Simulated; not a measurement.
Species: Ge29H32(F)4 nanodot, groups spread as far apart as possible, charge 0, multiplicity 1, gas phase. Level: PBE-D3(BJ)/def2-SVP. The geometry has D2d symmetry (within 0.05 Å) and had no frequency check at the DFT level, so a distortion to lower symmetry isn't ruled out. 1 Ha = 27.2114 eV.

```tsv
state (all at the geometry of the parent)	total energy (Ha)
parent, N electrons	-60635.37483
N − 1 electrons	-60635.10286
N + 1 electrons	-60635.42715
```

The Kohn–Sham HOMO–LUMO gap of the parent is 3.41 eV, and the atom farthest from the centroid lies 6.1 Å from it.

### Question
Work out the vertical ionisation energy, the vertical electron affinity and the fundamental gap. Read what the fundamental gap exceeds the Kohn–Sham gap by as a charging energy e²/C, and give C and the radius of a conducting sphere of that capacitance.

### Answer
IE = E(N − 1) − E(N) = 0.27197 Ha = 7.40 eV. EA = E(N) − E(N + 1) = 0.05232 Ha = 1.42 eV. Both are measured against an electron at rest far away. Fundamental gap IE − EA = 5.98 eV. The basis has no diffuse functions, which puts the anion too high, so the affinity is too small and the gap too large. Charging energy U = 5.98 − 3.41 = 2.57 eV. C = e²/U = 0.1602 aF·eV / 2.57 eV = 0.062 aF. A sphere has C = 4πε₀R, so R = 14.40 eV·Å / U = 5.6 Å, against 6.1 Å to the farthest nucleus. The reading is a model: it holds as far as a semilocal functional adds the electron as a classical charge, and a dielectric around the species lowers U.
